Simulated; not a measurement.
Kr2+, configuration [Ar] 3d10 4s1.75 4p4 5p0.25 (fractional occupations, a model configuration).

Method: scalar-relativistic Kohn-Sham, r2SCAN, spin-polarised, spherical densities, finite nucleus; open shells are filled with parallel spins first; meta-GGA in the generalised Kohn-Sham scheme; Fermi nuclear charge, rms radius 4.1884 fm; computed with a radial shooting solver on a logarithmic mesh with Libxc functionals.

Energy parts (eV):
total: -75891.362
kinetic: 77631.788
electron-nucleus: -182134.048
Hartree: 31224.249
exchange-correlation: -2613.350

Orbitals (lengths in bohr, moments of r in powers of bohr; <r^-3> diverges for s and p1/2):
[
 {"orbital": "1s up", "occ.": "1", "eigenvalue (eV)": "-14222.99", "<r^-3>": "-", "<1/r>": "36.76", "<r>": "0.04149"},
 {"orbital": "1s down", "occ.": "1", "eigenvalue (eV)": "-14222.68", "<r^-3>": "-", "<1/r>": "36.76", "<r>": "0.04149"},
 {"orbital": "2s up", "occ.": "1", "eigenvalue (eV)": "-1907.158", "<r^-3>": "-", "<1/r>": "8.181", "<r>": "0.1833"},
 {"orbital": "2s down", "occ.": "1", "eigenvalue (eV)": "-1907.086", "<r^-3>": "-", "<1/r>": "8.180", "<r>": "0.1833"},
 {"orbital": "2p up", "occ.": "3", "eigenvalue (eV)": "-1687.383", "<r^-3>": "1496", "<1/r>": "7.985", "<r>": "0.1601"},
 {"orbital": "2p down", "occ.": "3", "eigenvalue (eV)": "-1687.151", "<r^-3>": "1496", "<1/r>": "7.984", "<r>": "0.1601"},
 {"orbital": "3s up", "occ.": "1", "eigenvalue (eV)": "-298.4400", "<r^-3>": "-", "<1/r>": "2.708", "<r>": "0.5289"},
 {"orbital": "3s down", "occ.": "1", "eigenvalue (eV)": "-298.1582", "<r^-3>": "-", "<1/r>": "2.706", "<r>": "0.5290"},
 {"orbital": "3p up", "occ.": "3", "eigenvalue (eV)": "-227.6044", "<r^-3>": "222.3", "<1/r>": "2.550", "<r>": "0.5396"},
 {"orbital": "3p down", "occ.": "3", "eigenvalue (eV)": "-227.2657", "<r^-3>": "222.1", "<1/r>": "2.550", "<r>": "0.5393"},
 {"orbital": "3d up", "occ.": "5", "eigenvalue (eV)": "-110.8441", "<r^-3>": "26.88", "<1/r>": "2.272", "<r>": "0.5551"},
 {"orbital": "3d down", "occ.": "5", "eigenvalue (eV)": "-110.3980", "<r^-3>": "26.97", "<1/r>": "2.276", "<r>": "0.5529"},
 {"orbital": "4s up", "occ.": "1", "eigenvalue (eV)": "-50.1507", "<r^-3>": "-", "<1/r>": "0.8885", "<r>": "1.494"},
 {"orbital": "4s down", "occ.": "0.75", "eigenvalue (eV)": "-46.7972", "<r^-3>": "-", "<1/r>": "0.8854", "<r>": "1.504"},
 {"orbital": "4p up", "occ.": "3", "eigenvalue (eV)": "-34.2326", "<r^-3>": "23.26", "<1/r>": "0.7692", "<r>": "1.704"},
 {"orbital": "4p down", "occ.": "1", "eigenvalue (eV)": "-31.1230", "<r^-3>": "22.64", "<1/r>": "0.7592", "<r>": "1.730"},
 {"orbital": "5p up", "occ.": "0.25", "eigenvalue (eV)": "-9.8487", "<r^-3>": "3.090", "<1/r>": "0.2716", "<r>": "4.662"}
]

The highest occupied level is 5p up at -9.849 eV. The density falls to 0.001 e/bohr^3 at r = 3.58 bohr. Spin moment in Bohr magnetons: 2.5. The spin density at the nucleus is 12.62 e/bohr^3 (1s -0.43, 2s 0.35, 3s 0.66, 4s 12.04).

Timing: the calculation behind this needed 0.18 s of wall time on one thread (processor not recorded).
